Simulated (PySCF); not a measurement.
## Distorted geometries of [Sm(CO)2]3+

[Sm(CO)2]3+ (singlet in the valence; each metal's 4f electrons, 5 of them, lie in its core potential, out of spins and levels). PySCF 2.14.0, RKS PBE, Sm lcecp-1-SVP with ECP51, C def2-SVP, O def2-SVP; non-relativistic Hamiltonian with scalar-relativistic core potentials where named; density fitting; no spin-orbit coupling. Relaxed geometry:

```xyz
5

Sm   -0.0484    1.2259    0.0000
C     0.0083   -0.2107    2.2256
O     0.0320   -0.8107    3.1792
C     0.0083   -0.2107   -2.2256
O     0.0320   -0.8107   -3.1792
```

**Question.** Order these distorted geometries by energy above the relaxed one, lowest first.
A.
```xyz
5

Sm   -0.0648    1.2015    0.0540
C     0.0419   -0.1752    2.1799
O     0.0441   -0.8601    3.1213
C     0.0004   -0.2119   -2.1898
O     0.0107   -0.7712   -3.1655
```
B.
```xyz
5

Sm    0.0826    1.1536   -0.1362
C    -0.2244   -0.1944    2.2283
O     0.1164   -0.7224    3.1592
C     0.0968   -0.2385   -2.1916
O    -0.0392   -0.8152   -3.0597
```
C.
```xyz
5

Sm   -0.0749    1.2917    0.0571
C    -0.0604   -0.1399    2.2136
O     0.0826   -0.8350    3.0507
C    -0.0703   -0.3401   -2.2508
O     0.1552   -0.7936   -3.0707
```

**Answer.** A (0.12 eV), B (0.67 eV), C (2.78 eV).

**Question.** Which forces (eV/Å) act in the one that lies 0.67 eV up?

**Answer.** 
```
Sm   -0.15   0.51   1.27
C     0.45   0.48  -0.91
O    -0.23  -0.33   0.61
C     1.42   6.38   9.66
O    -1.49  -7.05 -10.62
```
Forces carry noise of the integration grid, about 0.01 to 0.03 eV/Å.

An lcecp potential fixes the number of 4f electrons, so in runs with it no electron can move into or out of that shell.

Run times: 4 timed runs behind this (inputs of 5 atoms) needed 2.4 to 35 s of wall time each, on 2 threads of Arm Neoverse V2. The hosts were shared with other jobs.
